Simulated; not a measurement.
Values are calculated unless marked as measured or tabulated.
Q: Isoelectronic series with 55 electrons, all held in the configuration [Xe] 6s1, which need not be the ground one along the series. Code: a radial shooting solver on a logarithmic mesh with Libxc functionals. Model: scalar-relativistic Kohn-Sham, r2SCAN, spin-polarised, spherical densities, finite nucleus; open shells are filled with parallel spins first (spin-orbit coupling, left out, can overturn this in heavy ions); meta-GGA in the generalised Kohn-Sham scheme; Fermi nuclear charge, rms radius of each element as measured or else 0.836 A^(1/3) + 0.57 fm. Total energies (hartree) and orbital eigenvalues (eV):

ion    E (hartree)      6s up    5p down      5p up
Cs      -7787.6531    -2.3221   -13.9750   -14.0170
Ce3+    -8859.3711   -23.3544   -52.0957   -52.2314
Pm6+   -10011.0030   -54.8443  -103.9768  -104.1671
Gd9+   -11243.8840   -95.2204  -167.8255  -168.0541
Ho12+  -12559.7447  -143.9841  -243.0435  -243.3017
Yb15+  -13960.4278  -200.9319  -329.3571  -329.6394
Ta18+  -15448.1437  -265.9983  -426.6371  -426.9398
Os21+  -17025.2510  -339.1963  -534.8346  -535.1546
Au24+  -18694.4932  -420.5944  -653.9495  -654.2847
Pb27+  -20458.7844  -510.3021  -784.0166  -784.3650
At30+  -22321.5736  -608.4687  -925.0952  -925.4549
Ra33+  -24286.1667  -715.2686  -1077.266  -1077.636
Pu39+  -28539.5989  -955.7048  -1415.279  -1415.665
Bk42+  -30839.4939  -1089.919  -1601.352  -1601.746

Estimate the row of Pa36+.

A: E (hartree) -26357.7670; 6s up -830.9393; 5p down -1240.622; 5p up -1241.001.

Time and hardware: 15 timed runs behind this took 0.21 to 0.27 s of wall time each (median 0.22 s), on one thread (processor not recorded).
